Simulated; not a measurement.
Reactions of CH9BSSi2, SMILES `BCS[SiH2][SiH3]`.

Isolated molecules relaxed with PBE0-D4/def2-TZVP; ΔE leaves out vibrations. CCSD(T)/CBS adds triple-zeta CCSD(T) − MP2 to the extrapolated MP2 energy (def2 sets, frozen cores). This one scheme is used for every species. Double bonds are as drawn, so ΔE can hold a change between cis and trans. Functionals use def2-TZVPP. Elements past krypton have def2 core potentials. For I outer-core shells are correlated without core-valence functions, which leaves a few kJ/mol of doubt a bond. Each species was taken in one conformer, which may not be the lowest. Close contacts that the SMILES don't draw, and that count in the energies: I···B 2.50 Å in `BCI`; O···B 1.68 Å in `BC(N)=O`.

```json
{"reaction": "`BCS[SiH2][SiH3]` + `NC(=S)CF` → `NC(=S)[SiH2][SiH3]` + `BCSCF`", "HF/CBS(def2) (kcal/mol)": "21.3", "ωB97M-V (kcal/mol)": "18.4", "r2SCAN-D4 (kcal/mol)": "18.9"}
{"reaction": "`BCS[SiH2][SiH3]` + HI → `BCI` + `[SiH3][SiH2]S`", "HF/CBS(def2) (kcal/mol)": "-4.7", "ωB97M-V (kcal/mol)": "-7.6", "r2SCAN-D4 (kcal/mol)": "-8.8"}
{"reaction": "`BCS[SiH2][SiH3]` + H–F → `BCS[SiH2]F` + SiH₄", "HF/CBS(def2) (kcal/mol)": "-41.5", "ωB97M-V (kcal/mol)": "-34.7", "r2SCAN-D4 (kcal/mol)": "-32.9"}
{"reaction": "`BCS[SiH2][SiH3]` → `BS[SiH2][SiH2]C`", "HF/CBS(def2) (kcal/mol)": "-31.7", "ωB97M-V (kcal/mol)": "-34.5", "r2SCAN-D4 (kcal/mol)": "-35.7"}
{"reaction": "`BCS[SiH2][SiH3]` + H₂S → `[SiH3][SiH2]SCS` + BH₃", "HF/CBS(def2) (kcal/mol)": "16.1", "ωB97M-V (kcal/mol)": "14.0", "r2SCAN-D4 (kcal/mol)": "14.9"}
{"reaction": "`BCS[SiH2][SiH3]` + `OC(O)[SiH3]` → `BOC(O)[SiH3]` + `CS[SiH2][SiH3]`", "HF/CBS(def2) (kcal/mol)": "-34.3", "ωB97M-V (kcal/mol)": "-32.5", "r2SCAN-D4 (kcal/mol)": "-32.5"}
{"reaction": "`BCS[SiH2][SiH3]` + `NC(=O)S` → `BC(N)=O` + `[SiH3][SiH2]SCS`", "HF/CBS(def2) (kcal/mol)": "11.2", "ωB97M-V (kcal/mol)": "1.2", "r2SCAN-D4 (kcal/mol)": "3.0"}
{"reaction": "`BCS[SiH2][SiH3]` + `C=C(Cl)[SiH2]C` → `C=C(Cl)[SiH2][SiH3]` + `BCS[SiH2]C`", "HF/CBS(def2) (kcal/mol)": "0.2", "ωB97M-V (kcal/mol)": "0.3", "r2SCAN-D4 (kcal/mol)": "0.3"}
{"reaction": "`BCS[SiH2][SiH3]` + `C/C=C\\C[SiH3]` → `BCS[SiH2]C` + `[SiH3]/C=C/C[SiH3]`", "HF/CBS(def2) (kcal/mol)": "-11.6", "ωB97M-V (kcal/mol)": "-10.5", "r2SCAN-D4 (kcal/mol)": "-8.6"}
{"reaction": "`BCS[SiH2][SiH3]` + `CO[SiH](F)OC` → `CO[SiH](F)O[SiH3]` + `BCS[SiH2]C`", "HF/CBS(def2) (kcal/mol)": "-52.5", "ωB97M-V (kcal/mol)": "-48.7", "r2SCAN-D4 (kcal/mol)": "-46.7"}
```

Problem. Give the CCSD(T)/CBS values in the same order. (Estimate.)

Solution. The program gave: 18.4, -9.8, -32.3, -34.7, 13.6, -32.5, 2.6, 0.3, -9.3, -48.7 kcal/mol.

Largest T1 diagnostic: 0.017, for `NC(=S)[SiH2][SiH3]`.

Wall-clock times of runs on species here (2 to 15 atoms): PBE0-D4/def2-TZVPP single point (26 runs), 0.15 to 8 s each on 2 to 4 threads, plus one NVIDIA H100 GPU for 2 of the runs; B97M-V/def2-TZVPP single point (19 runs), 0.45 to 14 s each on 2 to 4 threads, plus one NVIDIA H100 GPU for one of the runs; PBE0-D4/def2-TZVP relaxation (26 runs), 0.6 to 97 s each on 2 to 4 threads, plus one NVIDIA H100 GPU for 2 of the runs; CCSD(T)/def2-TZVPP single point (26 runs), 0.25 s to 20 min each on 2 to 4 threads, plus one NVIDIA H100 GPU for 2 of the runs. They ran on various AMD EPYC, Arm Neoverse and Intel Xeon processors (where recorded). Some hosts and some GPUs were shared, so the times are rough. The program was a development build.
